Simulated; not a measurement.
Ionisation ladder of radon, from Rn66+ to Rn82+. Each ion is in the ground configuration listed by NIST, and IE = E(next ion) - E(this ion). Calculated with a radial shooting solver on a logarithmic mesh with Libxc functionals: non-relativistic Kohn-Sham, TPSS, spin-polarised, spherical densities, point nucleus; open shells are filled with parallel spins first (spin-orbit coupling, left out, can overturn this in heavy ions); meta-GGA in the generalised Kohn-Sham scheme; relativity is left out, which matters for an element this heavy.

species	configuration	E (hartree)	IE, Delta-SCF (eV)	-e(HOMO) (eV)	HOMO	IE, NIST (eV)	kind	error (eV)
Rn66+	[Ar] 3d2	-17145.9770	7485.3	7404.9	3d up	7630	theory	-144.7
Rn67+	[Ar] 3d1	-16870.8981	7646.2	7565.7	3d up	7800	theory	-153.8
Rn68+	[Ar]	-16589.9050	8088.8	8020.4	3p	8260	theory	-171.2
Rn69+	[Ne] 3s2 3p5	-16292.6485	8224.5	8156.9	3p down	8410	theory	-185.5
Rn70+	[Ne] 3s2 3p4	-15990.4053	8357.3	8291.6	3p down	8570	theory	-212.7
Rn71+	[Ne] 3s2 3p3	-15683.2792	8537.5	8467.9	3p up	8710	theory	-172.5
Rn72+	[Ne] 3s2 3p2	-15369.5304	8675.7	8606.9	3p up	9610	theory	-934.3
Rn73+	[Ne] 3s2 3p1	-15050.7033	8811.0	8744.1	3p up	9780	theory	-969.0
Rn74+	[Ne] 3s2	-14726.9047	9092.3	9036.0	3s	10120	theory	-1027.7
Rn75+	[Ne] 3s1	-14392.7691	9235.9	9179.3	3s up	10290	theory	-1054.1
Rn76+	[Ne]	-14053.3577	21446	21263	2p	21770	theory	-324.2
Rn77+	[He] 2s2 2p5	-13265.2398	21809	21628	2p down	22160	theory	-350.8
Rn78+	[He] 2s2 2p4	-12463.7675	22162	21989	2p down	22600	theory	-437.6
Rn79+	[He] 2s2 2p3	-11649.3158	22653	22466	2p up	22990	theory	-336.7
Rn80+	[He] 2s2 2p2	-10816.8228	23025	22840	2p up	26310	theory	-3284.8
Rn81+	[He] 2s2 2p1	-9970.6639	23387	23209	2p up	26830	theory	-3443.5
Rn82+	[He] 2s2	-9111.2257	23893	23767	2s	27490	theory	-3596.6

Reference values: NIST Atomic Spectra Database (exp. = measured, semi-emp. = semi-empirical, theory = theoretical value adopted there). The ionisation energy per charge of the ion left behind rises most, in proportion, at Rn76+ ([Ne]), from 121.52 to 278.52 eV. Relativity is left out here, which matters for elements this heavy. Open shells are spherical and high-spin; term and fine-structure splittings are not resolved.

Timing: 18 timed runs behind this took 0.06 to 0.14 s of wall time each (median 0.11 s), on one thread (processor not recorded).
